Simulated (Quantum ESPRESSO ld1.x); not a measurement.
Results of a calculation; reference values are marked as such.
Fractional charge and spin in the 7s shell of curium: the spin-up occupation runs from 0 to 1 and the spin-down occupation from 0 to 1; the fullest corner is Cm, [Rn] 5f(up 3.5, down 3.5) 6d(up 0.5, down 0.5) 7s(up 1, down 1). Code: ld1.x of Quantum ESPRESSO 7.5. Model: scalar-relativistic Kohn-Sham, LDA (Slater exchange, VWN5 correlation), spin-polarised, spherical densities, point nucleus. Energy (eV) minus the two flat planes that join the four corners (they meet along the diagonal where the two added fractions sum to one electron); zero is where a piecewise linear energy would lie.

| down \ up | 0 | 0.25 | 0.5 | 0.75 | 1 |
|---|---|---|---|---|---|
| 0 | 0.000 | -0.536 | -0.716 | -0.536 | 0.000 |
| 0.25 | -0.536 | -0.669 | -0.451 | 0.118 | -0.483 |
| 0.5 | -0.716 | -0.451 | 0.157 | -0.411 | -0.641 |
| 0.75 | -0.536 | 0.118 | -0.411 | -0.607 | -0.477 |
| 1 | 0.000 | -0.483 | -0.641 | -0.477 | 0.000 |

Corners above the fullest one (they belong to Cm+ and the next ion): (up 1, down 0) 7.222 eV, (up 0, down 1) 7.222 eV, (up 0, down 0) 20.517 eV. With half an added electron in each spin the energy lies 0.157 eV from the planes, and with half an added electron in spin up alone -0.716 eV. The planes are only a guide here: the flat-plane condition holds for ground states with one frontier orbital, while this shell lies below other occupied shells, so the corners above the fullest one are inner-hole states and not the ground states of those ions.

Cost: 15 timed runs behind this needed 1.6 to 2.2 s of wall time each (median 1.9 s), on one thread (processor not recorded).
